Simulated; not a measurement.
Task: Species: At XVIII. Configuration: [Xe] 4f14. Method: Dirac Kohn-Sham, BLYP, spin-unpolarised, spherical densities, finite nucleus; Fermi nuclear charge, rms radius 5.5391 fm; computed with a radial shooting solver on a logarithmic mesh with Libxc functionals. Some entries of the table are withheld. Estimate them.

orbital,occ.,eigenvalue (eV),<r^2> (bohr^2),<r> (bohr)
1s1/2,2,-96042.71,0.0003254,0.01529
2s1/2,2,-17693.58,0.004855,0.06359
2p1/2,2,-17039.56,0.003394,0.05195
2p3/2,4,-14438.81,0.004569,0.06125
3s1/2,2,-4583.587,(1),0.1652
3p1/2,2,-4285.385,(2),0.1558
3p3/2,4,-3698.446,(3),0.1727
3d3/2,4,-3209.942,0.02627,(4)
3d5/2,6,-3086.364,0.02796,(5)
4s1/2,2,-1344.391,0.1483,0.3623
4p1/2,2,-1212.959,0.1493,0.3621
4p3/2,4,-1065.391,0.1787,0.3967
4d3/2,4,-851.3903,0.1820,0.3973
4d5/2,6,-823.6914,0.1917,0.4080
4f5/2,6,(6),0.1949,0.4067
4f7/2,8,(7),0.1999,0.4121
5s1/2,2,-512.6347,0.6270,0.7502
5p1/2,2,-462.3647,0.6780,(8)
5p3/2,4,-425.9251,0.7872,(9)

Result: 
(1) 3s1/2 <r^2> (bohr^2): 0.03139
(2) 3p1/2 <r^2> (bohr^2): 0.02840
(3) 3p3/2 <r^2> (bohr^2): 0.03465
(4) 3d3/2 <r> (bohr): 0.1496
(5) 3d5/2 <r> (bohr): 0.1547
(6) 4f5/2 eigenvalue (eV): -544.2419
(7) 4f7/2 eigenvalue (eV): -537.5229
(8) 5p1/2 <r> (bohr): 0.7790
(9) 5p3/2 <r> (bohr): 0.8399

The run behind this took 0.15 s of wall time on one thread (processor not recorded).
